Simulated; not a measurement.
Consider the substitution at a C–C bond: `F/C=C/C(F)(F)F` + `C=CS` → `C=CSC(F)(F)F` + `C=CF`.

Gas-phase electronic energies from the program, PBE0-D4/def2-TZVP geometries. CCSD(T)/CBS is the MP2 limit (def2-TZVPP, def2-QZVPP) plus CCSD(T) − MP2 in def2-TZVPP, frozen cores. This one scheme is used for every species. Functionals use def2-TZVPP. One conformer a species, not always the lowest.

`F/C=C/C(F)(F)F`:

```xyz
9

F     1.053   -0.083   -2.342
C     0.210    0.108   -1.338
C     0.534   -0.198   -0.097
C    -0.410    0.015    1.030
F    -0.680   -1.136    1.662
F    -1.577    0.537    0.635
F     0.108    0.845    1.948
H    -0.738    0.530   -1.652
H     1.500   -0.618    0.153
```

`C=CS`:

Cartesian coordinates in Å:
```
C 0.165 -0.650 0.923
C 0.086 -0.057 -0.261
S -0.724 1.473 -0.526
H -0.270 -0.219 1.818
H 0.678 -1.598 1.024
H 0.530 -0.509 -1.141
H -0.466 1.561 -1.838
```

`C=CSC(F)(F)F`:

Cartesian coordinates in Å:
```
C 0.719 0.916 -1.072
C -0.279 1.265 -0.273
S -1.148 0.359 0.942
C -0.364 -1.266 0.884
F 0.935 -1.235 1.184
F -0.978 -2.024 1.791
F -0.480 -1.865 -0.301
H 1.117 1.647 -1.764
H 1.167 -0.068 -1.078
H -0.689 2.270 -0.312
```

`C=CF`:

Z-matrix (Å, degrees):
```
C
C 1 1.316
H 1 1.081 2 119.2
H 1 1.082 2 121.6 3 -180.0
F 2 1.336 1 122.3 3 180.0
H 2 1.084 1 125.7 3 0.0
```

Q: Is it downhill or uphill in electronic energy at CCSD(T)/CBS, and by how much? (An estimate is asked.)

A: Computed: Uphill: ΔE = +7.7 kcal/mol.

Q: What do these levels give: ωB97X-V, B2PLYP, r2SCAN, MP2/def2-TZVPP, HF/def2-QZVPP, CCSD/CBS(def2)? (Best estimate.)

A: Computed: ωB97X-V 7.7, B2PLYP 8.2, r2SCAN 7.1, MP2/def2-TZVPP 8.3, HF/def2-QZVPP 11.2, CCSD/CBS(def2) 8.4 kcal/mol.

Largest T1 diagnostic among the species: 0.013.

The D4 term adds −1.2 kcal/mol with B3LYP and −0.6 kcal/mol with PBE0; it sums over pairs of atoms, weighted by their polarisabilities, and B3LYP, whose exchange is more repulsive, gets the larger term. In def2-TZVPP, CCSD(T) changes the Hartree–Fock value by −2.7 kcal/mol (the triples alone add −0.8 kcal/mol) and MP2 changes it by −2.9 kcal/mol.

B3LYP here is the variant with VWN-RPA as its local correlation; programs differ in this.

Wall-clock times of runs on species here (6 to 10 atoms): PBE0-D4/def2-TZVPP single point (4 runs), 0.75 to 8.5 s each on 2 to 4 threads; wB97X-V/def2-TZVPP single point (4 runs), 1.9 to 19 s each on 2 to 4 threads; PBE0-D4/def2-TZVP relaxation (4 runs), 4.5 to 23 s each on 2 to 4 threads, plus one NVIDIA H100 GPU for 2 of the runs; CCSD(T)/def2-QZVPP single point, 5.6 min on 4 threads. They ran on AMD EPYC 7R13 or Intel Xeon Platinum 8488C (where recorded). Some hosts and some GPUs were shared, so the times are rough. The program was a development build.
